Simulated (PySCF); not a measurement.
Gas-phase reaction: SnH3Cl + 2 HO2 → SnHCl + 4 OH. Level: M06-2X/def2-TZVP†; standard pressure 1 bar.

Energies from PySCF, thermal terms from the rigid-rotor harmonic-oscillator model, ideal gas at 1 bar. † marks an energy on the PBE0/def2-TZVP geometry and frequencies. Open shells (unrestricted): HO2 (multiplicity 2), OH (multiplicity 2, electronic degeneracy 4); the rest are closed-shell singlets. Spin-orbit splitting is ignored; it lowers the true energy and changes the entropy of OH. Sn: scalar-relativistic def2 core potential, no spin-orbit coupling. SnH3Cl, SnHCl: computed as isolated molecules; such fragments, hydroxides, amides, oligomers or adducts are transient or little studied in the gas. The harmonic model lacks anharmonicity and excited electronic states, which grow with temperature; levels with a mode under 35 cm⁻¹ are left out.

```
T (K)  1000/T (1/K)  log10 K
-----  ------------  -------
1200         0.8333     7.38
1400         0.7143     8.44
1600         0.6250     9.22
1800         0.5556        ?
2000         0.5000    10.28
2500         0.4000    11.09
```

Question: Fit log10 K = a + b·(1000/T) to the five rows, get the mean ΔH° and ΔS°, and predict log10 K at 1800 K.

Answer: Means: 1000/T = 0.6145, log10 K = 9.282. Sums of products about the means: Sxy = -1.00293, Sxx = 0.117064, so b = Sxy/Sxx = -8.57 and a = 9.282 − (-8.57)×0.6145 = 14.55.
ΔH° = −R ln 10 × 1000 K × b = −19.145 × (-8.57) = 164 kJ; ΔS° = R ln 10 × a = 279 J/K. The run's own values go from 172 kJ and 285 J/K at 1200 K to 149 kJ and 272 J/K at 2500 K.
Prediction at 1800 K: 14.55 + (-8.57)×0.5556 = 9.79. The computed value is 9.82, 0.03 from the line.
For scale, ΔH°(298 K) is 172 kJ at this level, 192 kJ at ωB97M-V/def2-TZVP†, and runs from -144 to 440 kJ over the 18 levels computed.
